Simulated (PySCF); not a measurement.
Excitations are Tamm–Dancoff values on a coarser integration grid. The basis has no diffuse functions, so Rydberg states are missing or too high.

Species: H$_{3}$InO$_{2}$, SMILES `[OH][InH][OH]` (charge 0, multiplicity 1).

Q: What S1 excitation (TDA), T1 excitation (TDA), S1 oscillator strength, S1–T1 gap (TDA) and dipole moment does B3LYP-D3(BJ)/def2-TZVP in PySCF give?

A: 
```yaml
S1 excitation (TDA): 5.29 eV
T1 excitation (TDA): 4.92 eV
S1 oscillator strength: 0.000
S1–T1 gap (TDA): 0.37 eV
dipole_moment: 2.40 D
```
